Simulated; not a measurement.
The numbers below are computed, except where a source is named.
All-electron atom: Ho I in [Kr] 4d10 4f11 5s2 5p5 6s2 5d1 (not the ground configuration). Code: a radial shooting solver on a logarithmic mesh with Libxc functionals. Model: Dirac Kohn-Sham, PW91, spin-unpolarised, spherical densities, point nucleus; open shells fill j = l - 1/2 first.

Spin-orbit splittings of the eigenvalues, e(l+1/2) - e(l-1/2), with zeta = 2 splitting/(2l+1) and mean radii in bohr:

\begin{tabular}{lrrrrr}
shell & occ. & splitting (eV) & zeta (eV) & <r> j=l-1/2 & <r> j=l+1/2 \\ \hline
2p & 6 & 857.3 & 571.5 & 0.07289 & 0.08006 \\
3p & 6 & 179.1 & 119.4 & 0.2191 & 0.2326 \\
3d & 10 & 39.12 & 15.65 & 0.2053 & 0.2095 \\
4p & 6 & 40.14 & 26.76 & 0.5287 & 0.5598 \\
4d & 10 & 7.277 & 2.911 & 0.5904 & 0.6015 \\
4f & 11 & 0.9856 & 0.2816 & 0.8279 & 0.8466 \\
5p & 5 & 5.161 & 3.441 & 1.430 & 1.536 \\
5d & 1 & 0.2713 & 0.1085 & 2.857 & 2.990 \\
6p & 0 & 0.2728 & 0.1818 & 5.290 & 5.719 \\
\end{tabular}

The calculation behind this took 0.19 s (wall time) on one thread (processor not recorded).
